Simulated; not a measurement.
A set of 12 reactions (redistribution), with CCSD(T)/CBS values in kJ/mol:

```
                                                                                 reaction      ΔE
`O=C([SiH3])O[SiH2]F` + `CN([SiH3])[SiH2]F` → `CN([SiH2]F)[SiH2]F` + `O=C([SiH3])O[SiH3]`    -5.7
                        `C[O][SnH]([CH3])[OH]` + `COBCl` → `C[O][SnH]([OH])[Cl]` + `CBOC`   -22.2
          `C[O][GeH]([Cl])[O]C` + `[SH][Zn][SH]` → `C[O][GeH]([SH])[O]C` + `[SH][Zn][Cl]`    -7.5
                     `[SiH3][BH][GeH2][Cl]` + `BCBCC` → `CCBB[SiH3]` + `B[CH2][GeH2][Cl]`     5.7
                       `[F][Al]([Br])[Br]` + `OB(F)Br` → `[OH][Al]([Br])[Br]` + `FB(F)Br`    39.4
            `[AlH2][SiH2]BC[SiH3]` + `C[O][AlH2]` → `CB[SiH2][AlH2]` + `[AlH2][O]C[SiH3]`    33.5
                        `CSB[SiH3]` + `[SiH3][SiH2]BCl` → `CSBCl` + `[SiH3]B[SiH2][SiH3]`    17.8
                       `N[SiH2][SiH2]N` + `CB/C(F)=C\O` → `N[SiH2][SiH](N)O` + `C=C(F)BC`  -177.9
                                  `N=C(O)BN` + `NC([SiH3])S` → `NBC(N)S` + `N=C(O)[SiH3]`    26.2
`Cl[SiH](Cl)[GeH3]` + `[CH3][GeH]([Cl])[Cl]` → `Cl[Si](Cl)(Cl)[GeH3]` + `[CH3][GeH2][Cl]`   -18.9
                         `N[SiH2][SiH2]N` + `C[BH][AlH2]` → `N[SiH2][AlH2]` + `CB[SiH2]N`   -13.6
             `C[Si](F)([SiH3])S` + `[F][InH][F]` → `C[SiH](F)[SiH3]` + `[F][In]([F])[SH]`    -4.4
```

Computed with an electronic-structure code on PBE0-D4/def2-TZVP structures; ΔE is electronic, products minus reactants. CBS: MP2 limit from def2 TZ/QZ plus the TZ coupled-cluster correction, frozen cores. Functionals use def2-TZVPP. B3LYP here is the variant with VWN-RPA as its local correlation; programs differ in this. def2 core potentials past Kr. For Br, Ge, In, Sn outer-core shells are correlated without core-valence functions, which leaves a few kJ/mol of doubt a bond. Scalar relativity is left out up to krypton. Each species was taken in one conformer, which may not be the lowest.

Question: Give the mean, mean absolute and largest difference (level minus CCSD(T)/CBS, kJ/mol) for: r2SCAN-D4, ωB97X-V, r2SCAN, B3LYP, HF/def2-TZVPP, MP2/def2-TZVPP, SCS-MP2/def2-TZVPP, CCSD/def2-TZVPP, CCSD(T)/def2-TZVPP, HF/def2-QZVPP, MP2/def2-QZVPP, SCS-MP2/def2-QZVPP, HF/CBS(def2), MP2/CBS(def2). (Estimate.)

Answer: the program gave:
```json
{"level": "r2SCAN-D4", "mean": "0.6", "mean absolute": "3.9", "largest": "15.8"}
{"level": "ωB97X-V", "mean": "1.0", "mean absolute": "2.9", "largest": "13.8"}
{"level": "r2SCAN", "mean": "0.5", "mean absolute": "3.9", "largest": "16.2"}
{"level": "B3LYP", "mean": "-0.1", "mean absolute": "4.6", "largest": "15.2"}
{"level": "HF/def2-TZVPP", "mean": "-1.7", "mean absolute": "4.9", "largest": "12.6"}
{"level": "MP2/def2-TZVPP", "mean": "0.9", "mean absolute": "2.1", "largest": "8.1"}
{"level": "SCS-MP2/def2-TZVPP", "mean": "0.6", "mean absolute": "1.8", "largest": "5.3"}
{"level": "CCSD/def2-TZVPP", "mean": "0.5", "mean absolute": "1.7", "largest": "4.8"}
{"level": "CCSD(T)/def2-TZVPP", "mean": "0.9", "mean absolute": "1.8", "largest": "5.5"}
{"level": "HF/def2-QZVPP", "mean": "-1.9", "mean absolute": "4.7", "largest": "-13.4"}
{"level": "MP2/def2-QZVPP", "mean": "0.3", "mean absolute": "1.8", "largest": "-5.1"}
{"level": "SCS-MP2/def2-QZVPP", "mean": "0.0", "mean absolute": "1.2", "largest": "-2.7"}
{"level": "HF/CBS(def2)", "mean": "-1.9", "mean absolute": "4.7", "largest": "-13.6"}
{"level": "MP2/CBS(def2)", "mean": "0.0", "mean absolute": "1.9", "largest": "-6.6"}
```

The largest T1 diagnostic in the set is 0.017, for `[F][InH][F]` (customary mark 0.02).

CCSD(T)/CBS is a level of theory with its own doubt, and the functionals carry their triple-zeta basis error, so these figures describe this set and don't rank the functionals.

Wall times of runs on species here (4 to 15 atoms): PBE0-D4/def2-TZVPP single point (47 runs), 0.9 to 47 s each on 2 to 4 threads, plus one NVIDIA H100 GPU for 4 of the runs; r2SCAN-D4/def2-TZVPP single point (47 runs), 1.4 to 29 s each on 2 to 4 threads, plus one NVIDIA H100 GPU for 4 of the runs; wB97X-V/def2-TZVPP single point (47 runs), 2.4 to 28 s each on 2 to 4 threads, plus one NVIDIA H100 GPU for 4 of the runs; PBE0-D4/def2-TZVP relaxation (47 runs), 5.5 s to 8.1 min each on 2 to 4 threads, plus one NVIDIA H100 GPU for 5 of the runs; CCSD(T)/def2-TZVPP single point (45 runs), 9 s to 17 min each on 2 to 4 threads, plus one NVIDIA H100 GPU for 5 of the runs; PBE0-D4/def2-TZVP vibrational analysis (32 runs), 20 s to 11 min each on 2 to 4 threads. They ran on various AMD EPYC, Arm Neoverse and Intel Xeon processors (where recorded). Some hosts and some GPUs were shared with other jobs. The program was a development build.
